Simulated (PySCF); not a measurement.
# Spin-rotation constants: `CC(C)SCCCF`, C₆H₁₃FS

Geometry (Å), atoms numbered from 1 in this order:
```xyz
21

C     1.911    1.529   -0.290
C     1.528    0.083   -0.023
C     2.747   -0.794    0.211
S     0.445   -0.020    1.468
C    -1.179    0.365    0.736
C    -1.844   -0.866    0.136
C    -3.184   -0.519   -0.497
F    -3.003    0.327   -1.566
H     2.481    1.926    0.547
H     1.027    2.149   -0.429
H     2.519    1.594   -1.191
H     0.936   -0.312   -0.852
H     3.395   -0.773   -0.664
H     3.308   -0.434    1.070
H     2.448   -1.822    0.402
H    -1.037    1.140   -0.016
H    -1.779    0.768    1.552
H    -2.006   -1.614    0.912
H    -1.197   -1.302   -0.629
H    -3.840    0.004    0.207
H    -3.685   -1.411   -0.887
```

Computed with GIAO KT3/pcSseg-1 magnetisability, rotational g tensor and spin-rotation constants, non-relativistic, gas phase (PySCF). Geometry: GFN2-xTB.

Question: Give the nuclear spin-rotation constants along the inertial axes (H = +C I·J) beside the isotropic shieldings.

Answer: Rotational constants 2.8689, 0.7417, 0.6878 GHz. A star marks the isotopologue with that one atom substituted, in its own axes.
```
atom  isotope  Caa (kHz)  Cbb (kHz)  Ccc (kHz)  mean (kHz)  σ (ppm)
  F8      19F      0.756      0.380      0.294       0.476    403.6
  H9       1H     -0.112     -0.069     -0.044      -0.075     30.7
 H10       1H     -0.059     -0.075     -0.043      -0.059     30.1
 H11       1H     -0.260     -0.009     -0.060      -0.110     30.4
 H12       1H     -0.055     -0.064     -0.044      -0.054     29.0
 H13       1H     -0.258     -0.013     -0.058      -0.110     30.4
 H14       1H     -0.099     -0.067     -0.049      -0.072     30.7
 H15       1H     -0.281     -0.039     -0.025      -0.115     30.2
 H16       1H     -0.291      0.023     -0.067      -0.111     28.8
 H17       1H     -0.257     -0.045     -0.020      -0.107     29.5
 H18       1H     -0.309      0.016     -0.073      -0.122     30.2
 H19       1H     -0.222     -0.057     -0.017      -0.099     29.6
 H20       1H     -0.186     -0.065      0.012      -0.080     27.2
 H21       1H     -0.110     -0.079      0.012      -0.059     26.8
  C1     13C*      0.514      0.110      0.101       0.242    158.3
  C2     13C*      0.562      0.124      0.136       0.274    139.2
  S4     33S*      0.750      0.222      0.200       0.391    444.2
  C5     13C*      0.451      0.142      0.117       0.236    148.9
  C6     13C*      0.467      0.135      0.133       0.245    144.9
  C7     13C*      0.789      0.132      0.195       0.372     99.6
```
For the geometry as given, no vibrational averaging.

Question: How do the rotational constants and the g tensor change when H9, H10, H11, H12, H13, H14, H15, H16, H17, H18, H19, H20, H21 are replaced by deuterium?

Answer: Constants 2.3770, 0.6475, 0.6074 GHz; g -0.0132, -0.0015, -0.0037, against -0.0153, -0.0019, -0.0042 before.

Run time: the PySCF run behind this (21 atoms in its input) took 1.7 min of wall time on one thread of Arm Neoverse N1, with a peak memory of 0.81 GiB. The host was shared, so the time is rough.
